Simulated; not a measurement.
The lead ion Pb4+, 78 electrons, occupied as [Xe] 4f14 5d9 6s1 (not the ground configuration). All-electron calculation, Dirac Kohn-Sham, PBEsol, spin-unpolarised, spherical densities, finite nucleus; open shells fill j = l - 1/2 first; Fermi nuclear charge, rms radius 5.5012 fm. Program: a radial shooting solver on a logarithmic mesh with Libxc functionals.

Radial electron density D(r) = 4 pi r^2 rho(r):

r (bohr),D(r) (e/bohr)
0.0011,14.57
0.001479,22.04
0.001972,32.27
0.002652,46.40
0.003565,64.20
0.004755,83.85
0.006393,103.3
0.008526,116.8
0.01146,120.3
0.01541,113.5
0.02056,106.6
0.02764,114.5
0.03686,138.5
0.04956,154.0
0.06663,137.7
0.08887,121.8
0.1195,139.4
0.1594,136.6
0.2142,91.67
0.288,87.70
0.3842,94.66
0.5165,57.30
0.6889,30.45
0.9262,23.29
1.245,13.92
1.661,5.598
2.233,1.507
2.978,0.2512
4.004,0.01696
5.384,0.0003071

D(r) has 4 maxima, at r = 0.0108, 0.0496, 0.137, 0.352 bohr, and minima at 0.0212, 0.0882, 0.251 bohr, inside which lie 2.03, 11.05, 30.16 electrons.

Timing: the run behind this needed 0.21 s on one thread (processor not recorded).
